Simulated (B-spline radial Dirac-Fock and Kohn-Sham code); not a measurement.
**Radiative decay of the L2 hole in Bh²⁺**

System: Bh²⁺, [Rn] 5f14 6d4 7s1 (predicted ground configuration).

Method: independent-particle radiative and Coulomb Auger rates from relativistic LDA hole-state orbitals, with Dirac-Fock energies. Computed with a radial atomic solver.

| line | multipole | energy (eV) | rate (s⁻¹) | share (%) |
| --- | --- | --- | --- | --- |
| L2-L3 | M1 | 8282.6 | 4.63e+12 | 0.0339 |
| Lη | E1 | 23724.8 | 3.01e+14 | 2.20 |
| L2-M3 | E2 | 26204.3 | 2.00e+13 | 0.146 |
| Lβ1 | E1 | 26939.3 | 1.00e+16 | 73.1 |
| Lγ5 | E1 | 30195.2 | 8.68e+13 | 0.634 |
| L2-N3 | E2 | 30987.2 | 6.75e+12 | 0.0493 |
| Lγ1 | E1 | 31343.0 | 2.56e+15 | 18.7 |
| L2-N6 | E2 | 31907.2 | 2.25e+13 | 0.165 |
| L2-O1 | E1 | 32101.1 | 2.55e+13 | 0.186 |
| Lγ6 | E1 | 32500.9 | 6.13e+14 | 4.48 |
| L2-P1 | E1 | – | 5.73e+12 | 0.0419 |
| L2-O6 | E2 | 32695.2 | 4.41e+12 | 0.0322 |
| L2-P4 | E1 | 32732.7 | 2.66e+13 | 0.195 |

The listed lines hold 99.9 % of the radiative rate. A dash stands for an energy that rests on an unreliable hole state. The radiative width is 9.00 eV in the length form and 9.27 eV in the velocity form; the two differ because the transition energies are not eigenvalue differences of the potential that gave the orbitals.
